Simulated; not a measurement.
CH$_{5}$BOZn, SMILES `C[BH][Zn][OH]`. Charge 0, multiplicity 1. For Zn the d shell is correlated and the shells below it are frozen. Scalar relativity is left out up to krypton.

| atom | x (Å) | y (Å) | z (Å) |
| --- | --- | --- | --- |
| C1 | 1.077 | -0.977 | 0.842 |
| B2 | 0.143 | 0.256 | 0.712 |
| Zn3 | -1.023 | 0.679 | -0.918 |
| O4 | -2.009 | 0.948 | -2.385 |
| H5 | 1.243 | -1.314 | 1.869 |
| H6 | 0.872 | -1.830 | 0.195 |
| H7 | 2.051 | -0.568 | 0.513 |
| H8 | 0.168 | 1.051 | 1.614 |
| H9 | -2.522 | 1.755 | -2.442 |

Task: Give the diagnostics of a CCSD(T)/def2-TZVPP run (frozen core). (Best estimate.)

Result: The calculation gave: T1 = 0.0156, largest single amplitude 0.033, largest double 0.037, (T) share of the correlation energy 3.3 %, 12 CCSD cycles. The RHF solution is stable towards an unrestricted one. T1 lies under the customary mark of 0.02 for closed shells.
